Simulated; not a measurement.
## Calibrating MP2/def2-TZVPP on molecular compounds of Au

The vertical ionisation energy (cation less neutral) in eV of 8 molecular compounds of Au: x at MP2/def2-TZVPP, y at CCSD(T)/def2-TZVPP. Shapes, held fixed at every level: PBE0-D4/def2-TZVP. Flexible molecules stand in one conformer, not always the lowest. Programs: an electronic-structure code.

| molecule | x (eV) | y (eV) |
| --- | --- | --- |
| C4H9AuN2 (SMILES CC#[N+][Au-][N](C)C) | 6.61 | 6.23 |
| Au(NH3)(SH) | 7.93 | 7.76 |
| C2H7AuS2 (SMILES C[S+](C)[Au-][SH]) | 7.95 | 7.79 |
| AuSi2NH8O (SMILES [OH2+][Au-][N]([SiH3])[SiH3]) | 8.62 | 8.14 |
| AuSH (SMILES [SH][Au]) | 9.14 | ? |
| Au(OH)(OH2) | 9.46 | 8.87 |
| AuBr (bromogold) | 10.13 | 9.92 |
| AuCl (gold monochloride) | 10.64 | 10.36 |

**Question.** Fit y = c + s·x to the known rows and predict y for AuSH.

**Answer.** 
1. Means of the 7 rows: x = 8.7629, y = 8.439.
2. Σ(Δx)² = 11.888, Σ(Δx·Δy) = 11.823, so the slope is 11.823/11.888 = 0.99453.
3. Intercept: 8.439 − (0.99453) × 8.7629 = -0.276. The largest residual of the fit is 0.26.
4. AuSH: -0.276 + 0.99453 × 9.14 = 8.81 eV.

CCSD(T)/def2-TZVPP gives 8.93 eV, so the prediction is off by -0.12 eV, within the largest residual. Uncorrected, MP2/def2-TZVPP misses AuSH by +0.21 eV, and the other rows by 0.32 on average. The line removes about 40 % of this miss. Left out in turn, the other rows are missed by 0.19 eV on average. Cations run unrestricted. For atoms past krypton def2 sets carry core potentials with scalar relativity. Relativity is left out for Br. Outer-core shells of Au, Br are correlated, in sets that cover them unevenly.

Run times: 8 timed runs behind this (CCSD(T)/def2-TZVPP single point; inputs of 2 to 16 atoms) needed 3 to 65 s of wall time each (median 10 s), on 2 to 4 threads of AMD EPYC 7R13 (where recorded), plus one NVIDIA H100 GPU for 4 of the runs. Some hosts and some GPUs were shared, and the program was a development build.
